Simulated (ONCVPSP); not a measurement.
## Scattering properties, ONCV potential for astatine

ONCVPSP 4.0.1 input, shortened (lines: element, Z, core and valence counts, functional; n l f; lmax; l rc ep ncon nbas qcut; lloc lpopt rc5 dvloc0; l nproj debl; icmod fcfact rcfact), PBE, scalar-relativistic:

```
  At 85.00   10    5        4      upf
    1    0    2.00
    2    0    2.00
    2    1    6.00
    3    0    2.00
    3    1    6.00
    3    2   10.00
    4    0    2.00
    4    1    6.00
    4    2   10.00
    4    3   14.00
    5    0    2.00
    5    1    6.00
    5    2   10.00
    6    0    1.75
    6    1    5.25
    2
    0    1.50    0.00    4    8    7.40
    1    1.20    0.00    5   10   13.20
    2    1.10    0.00    3    6    9.60
    4    3    1.05    0.00
    0    2    2.20
    1    2    0.70
    2    2    2.70
    3    1.40    1.40
```

The phase is arctan(r·R′/R) of the radial function R(r), unwrapped; energies in Ha, scanned from -8 to 5 Ha. A pole is an energy at which the radial function vanishes at the test radius. The pseudo phase is shifted by a multiple of π to meet the all-electron one at the reference energy, and phase errors are pseudo minus all-electron; the curves can meet again beyond the range given. Levels narrower than the energy grid can be missing from the lists of poles.

Question: For each channel, where are the poles, and over which energies does the pseudopotential scatter like the atom?

Answer:

| channel | radius (bohr) | reference energy (Ha) | poles, all-electron | poles, pseudo | unbroken range about the reference energy with phases within 0.05 rad | phase error 1 Ha above the reference energy (rad) |
| --- | --- | --- | --- | --- | --- | --- |
| s | 1.53 | -0.72 | -6.70 | -6.70, 4.57 | the whole range | -0.001 |
| p | 1.22 | -0.25 | -2.37 | -2.37 | the whole range | +0.000 |
| d | 1.12 | -1.47 | 3.52 | 3.52 | the whole range | +0.000 |

Phases in the s channel:

| E (Ha) | all-electron | pseudo |
| --- | --- | --- |
| -7.96 | 1.241 | 1.241 |
| -7.60 | 1.153 | 1.153 |
| -7.24 | 0.730 | 0.729 |
| -6.88 | -1.385 | -1.385 |
| -6.52 | -1.651 | -1.652 |
| -6.16 | -1.728 | -1.728 |
| -5.80 | -1.770 | -1.770 |
| -5.44 | -1.801 | -1.801 |
| -5.08 | -1.829 | -1.829 |
| -4.72 | -1.856 | -1.857 |
| -4.36 | -1.886 | -1.886 |
| -4.00 | -1.919 | -1.919 |
| -3.64 | -1.957 | -1.958 |
| -3.28 | -2.005 | -2.005 |
| -2.92 | -2.064 | -2.065 |
| -2.56 | -2.143 | -2.143 |
| -2.20 | -2.251 | -2.252 |
| -1.84 | -2.406 | -2.406 |
| -1.48 | -2.634 | -2.634 |
| -1.12 | -2.958 | -2.959 |
| -0.76 | -3.352 | -3.352 |
| -0.40 | -3.714 | -3.714 |
| -0.04 | -3.982 | -3.983 |
| 0.32 | -4.165 | -4.166 |
| 0.68 | -4.290 | -4.291 |
| 1.04 | -4.379 | -4.381 |
| 1.40 | -4.446 | -4.448 |
| 1.76 | -4.497 | -4.500 |
| 2.12 | -4.537 | -4.541 |
| 2.48 | -4.571 | -4.576 |
| 2.84 | -4.599 | -4.605 |
| 3.20 | -4.623 | -4.631 |
| 3.56 | -4.644 | -4.654 |
| 3.92 | -4.663 | -4.675 |
| 4.28 | -4.681 | -4.696 |
| 4.64 | -4.697 | -4.717 |
| 5.00 | -4.712 | -4.738 |

Cost: the ONCVPSP run behind this took 4.2 s (wall time) on one thread (processor not recorded).
